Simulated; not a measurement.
Reactions of `[CH3][Al]1[CH2]C[SiH2]1`.

Isolated molecules relaxed with PBE0-D4/def2-TZVP; ΔE leaves out vibrations. CCSD(T)/CBS is the MP2 limit (def2-TZVPP, def2-QZVPP) plus CCSD(T) − MP2 in def2-TZVPP, frozen cores. Functionals use def2-TZVPP. Each species was taken in one conformer, which may not be the lowest.

```
                                                                           reaction  PBE-D4 (kcal/mol)  r2SCAN-D4 (kcal/mol)  MP2/CBS(def2) (kcal/mol)
           `[CH3][Al]1[CH2]C[SiH2]1` + `CC(F)S` → `CSC(C)F` + `[CH2]1C[SiH2][AlH]1`               11.9                  12.5                      12.1
          `[CH3][Al]1[CH2]C[SiH2]1` + `C#CCCl` → `[Cl][Al]1[CH2]C[SiH2]1` + `C#CCC`              -47.0                 -49.5                     -50.6
`[CH3][Al]1[CH2]C[SiH2]1` + `C1=C[SiH2]O1` → `[CH2]1C[SiH2][AlH]1` + `C[SiH]1C=CO1`               -1.7                  -1.8                      -1.6
                 `[CH3][Al]1[CH2]C[SiH2]1` + `OCS` → `CSCO` + `[CH2]1C[SiH2][AlH]1`                7.6                   8.3                       8.4
```

Question: Give the CCSD(T)/CBS values in the same order. (Estimate.)

Answer: The calculation gave: 12.0, -49.7, -1.6, 8.4 kcal/mol.

Largest T1 diagnostic: 0.014, for `C1=C[SiH2]O1`.

Wall times of runs on species here (7 to 14 atoms): PBE-D4/def2-TZVPP single point (11 runs), 1.1 to 7 s each; PBE0-D4/def2-TZVP vibrational analysis (8 runs), 35 s to 4.3 min each. They ran on 2 to 4 threads of various AMD EPYC, Arm Neoverse and Intel Xeon processors. The hosts were shared, and the program was a development build.
